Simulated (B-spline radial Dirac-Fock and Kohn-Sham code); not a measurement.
Model: ΔSCF Dirac-Fock with Breit, self-energy and vacuum polarisation, finite nucleus, configuration average. Program: a radial atomic solver. Free atoms and ions in their tabulated ground configurations, energies from the vacuum level.

Question: Order these levels by binding energy, lowest first.
A. Nd 3p3/2
B. Ni⁷⁺ 2p1/2
C. Cm⁷⁺ 4s
D. Er⁴⁺ 3s
E. Lu⁷⁺ 3p3/2
F. Am⁵⁺ 4s

Answer: B (1055.3 eV), A (1304.8 eV), F (1700.4 eV), C (1798.6 eV), E (2149.1 eV), D (2286.5 eV).

Question: Order these levels by binding energy, lowest first.
A. Bi⁺ 4p3/2
B. Rn⁺ 4p3/2
C. Ce²⁺ 3p3/2
D. No⁷⁺ 4p3/2
E. Fl 4f5/2
F. Re²⁺ 4s

Answer: F (659.1 eV), A (701.2 eV), B (814.2 eV), E (1128.1 eV), C (1201.7 eV), D (1601.7 eV).

Question: Order these levels by binding energy, lowest first.
A. Cf⁶⁺ 3p1/2
B. Lr 3p3/2
C. Bh⁺ 3s
D. Er⁷⁺ 2s
E. Rf⁺ 3p3/2
F. Sg⁵⁺ 3p1/2

Answer: B (5877.8 eV), E (6045.5 eV), A (6453.8 eV), F (8316.0 eV), C (9024.7 eV), D (9877.5 eV).

Values without a named source are computed, but for edge energies of neutral atoms, which are taken from tables.
